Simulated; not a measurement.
The numbers below are computed, except where a source is named.
All-electron atom: Cm2.25+ in [Xe] 4f14 5d10 5f8 6s(up 1, down 0.75) 6p6 (fractional occupations, a model configuration).

Level of theory: scalar-relativistic Kohn-Sham, BLYP, spin-polarised, spherical densities, point nucleus; open shells are filled with parallel spins first (spin-orbit coupling, left out, can overturn this in heavy ions) (a radial shooting solver on a logarithmic mesh with Libxc functionals).

Energy parts (hartree):
| part | energy |
|---|---|
| total | -31226.0071 |
| kinetic | 37517.2025 |
| electron-nucleus | -79721.3691 |
| Hartree | 11489.5112 |
| exchange-correlation | -511.3516 |

Orbitals (lengths in bohr, moments of r in powers of bohr; <r^-3> diverges for s and p1/2; r(90%) holds 90 % of the orbital's charge):
orbital  occ.  eigenvalue (hartree)  <r^-3>  r(90%)
1s up       1             -4740.976       -  0.0238
1s down     1             -4740.976       -  0.0238
2s up       1             -901.6119       -  0.0840
2s down     1             -901.6108       -  0.0840
2p up       3             -736.4090   57130  0.0830
2p down     3             -736.4079   57130  0.0830
3s up       1             -231.1607       -   0.204
3s down     1             -231.1354       -   0.204
3p up       3             -185.8140   14090   0.215
3p down     3             -185.7873   14100   0.215
3d up       5             -149.2755    1502   0.203
3d down     5             -149.2544    1502   0.203
4s up       1             -60.77412       -   0.427
4s down     1             -60.75715       -   0.427
4p up       3             -46.00233    3791   0.467
4p down     3             -45.98808    3790   0.467
4d up       5             -32.11052   371.4   0.495
4d down     5             -32.09473   371.3   0.495
4f up       7             -17.71163   84.52   0.505
4f down     7             -17.68689   84.52   0.505
5s up       1             -14.21875       -   0.865
5s down     1             -14.13871       -   0.863
5p up       3              -9.56939   938.1   0.986
5p down     3              -9.46550   946.3   0.983
5d up       5              -4.94052   75.98    1.17
5d down     5              -4.81564   76.79    1.17
6s up       1              -2.60593       -    1.91
6s down  0.75              -2.48534       -    1.94
6p up       3              -1.50541   147.8    2.42
6p down     3              -1.41698   139.2    2.48
5f up       7              -0.77806   8.250    2.00
5f down     1              -0.65566   7.941    2.12

The highest occupied level is 5f down at -17.841 eV. The density falls to 0.001 e/bohr^3 at r = 3.61 bohr. Summed over all electrons, <r^2> = 54.16 bohr^2, which gives a Langevin (diamagnetic) susceptibility term of -42.9 x 10^-6 cm^3/mol. Spin moment in Bohr magnetons: 6.25.

Time and hardware: the calculation behind this needed 0.3 s of wall time on one thread (processor not recorded).
